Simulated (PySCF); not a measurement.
Isomers of C7H10. Theory: PBE0-D3(BJ)/def2-SVP geometry optimisation, gas phase (PySCF). Energies are electronic, without zero-point or thermal terms, for one conformer each. No frequencies were run at this level. Point groups hold within 0.08 Å.

Question: Order them by energy at this level, lowest first, and give relative energies in kJ/mol.
A. `[CH:1]#[C:2]/[CH:3]=[C:4](/[CH3:5])[CH2:6][CH3:7]` with C3–C4–C6–C7 96°
B. `[CH:1]#[C:2][CH:3]1[CH2:4][CH2:5][CH2:6][CH2:7]1` with C2–C3–C4–C5 119°, C3–C4–C5–C6 29°, C4–C5–C6–C7 -43°, C5–C6–C7–C3 40°
C. `[CH2:1]=[C:2]1[CH:3]=[C:4]1[CH2:5][CH2:6][CH3:7]` with C3–C4–C5–C6 0°, C4–C5–C6–C7 180°
D. `[CH2:1]=[CH:2][C@@:3]12[CH2:4][C@@H:5]1[C@@H:6]2[CH3:7]` with C1–C2–C3–C4 170°
E. `[CH2:1]=[CH:2]/[CH:3]=[CH:4]\[CH2:5][CH:6]=[CH2:7]` with C1–C2–C3–C4 180°, C3–C4–C5–C6 -114°, C4–C5–C6–C7 -116°

Answer: B (0.0), E (13.7), A (46.7), D (59.1), C (106.8).

As drawn, the lowest has a C≡C bond, which the highest lacks; the highest has a three-membered ring and a C=C bond outside aromatic rings, which the lowest lacks.

```csv
SMILES,E (Eh),E rel (kJ/mol),dipole (D),point group,"A, B, C (MHz)"
C#CC1CCCC1,-272.18052,0.0,0.93,C1,"5741, 1844, 1580"
C=C/C=C\CC=C,-272.17530,13.7,0.15,C1,"9255, 1029, 981.6"
C#C/C=C(/C)CC,-272.16275,46.7,1.20,C1,"3706, 1881, 1355"
C=C[C@@]12C[C@@H]1[C@@H]2C,-272.15800,59.1,0.46,C1,"4330, 2189, 1690"
C=C1C=C1CCC,-272.13986,106.8,2.74,Cs,"9638, 1125, 1026"
```

As an exercise, what shares would exp(−E/RT) give at 500 K from these electronic energies alone (no entropy, no degeneracies)?

RT = 4.157 kJ/mol: C#CC1CCCC1 96.4 %, C=C/C=C\CC=C 3.6 %, C#C/C=C(/C)CC under 0.1 %, C=C[C@@]12C[C@@H]1[C@@H]2C under 0.1 %, C=C1C=C1CCC under 0.1 %.

Run times: 5 timed runs behind this (PBE0-D3(BJ)/def2-SVP geometry optimisation; inputs of 17 atoms) took 39 to 61 s of wall time each (median 53 s), on one thread of Arm Neoverse V1 (where recorded). Some hosts were shared, so the times are rough.
